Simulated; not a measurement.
Species: Ds I. Configuration: [Rn] 5f14 6d9 7s1 (a chosen configuration; the ground configuration is not known). Method: Dirac Kohn-Sham, LDA (Slater exchange, Perdew-Wang correlation), spin-unpolarised, spherical densities, finite nucleus; open shells fill j = l - 1/2 first; Fermi nuclear charge, rms radius 6.05 fm (estimated from 0.836 A^(1/3) + 0.57 fm); computed with a radial shooting solver on a logarithmic mesh with Libxc functionals.

Spin-orbit splittings of the eigenvalues, e(l+1/2) - e(l-1/2), with zeta = 2 splitting/(2l+1) and mean radii in bohr:

shell  occ.  splitting (eV)  zeta (eV)  <r> j=l-1/2  <r> j=l+1/2
2p        6               ?          ?      0.03254      0.04557
3p        6            2352       1568       0.1021       0.1253
3d       10           411.7      164.7       0.1069       0.1133
4p        6           665.1      443.4       0.2324       0.2752
4d       10           109.6      43.84       0.2668       0.2783
4f       14           32.00      9.142       0.2577       0.2631
5p        6           188.3      125.5       0.4787       0.5641
5d       10           26.92      10.77       0.5996       0.6259
5f       14           5.369      1.534       0.7452       0.7640
6p        6           36.68      24.46        1.051        1.299
6d        9           2.419     0.9675        1.840        2.035

Estimate the 2p splitting.

Answer. 9774 eV (zeta = 6516 eV).

Cost: the run behind this needed 0.16 s on one thread (processor not recorded).
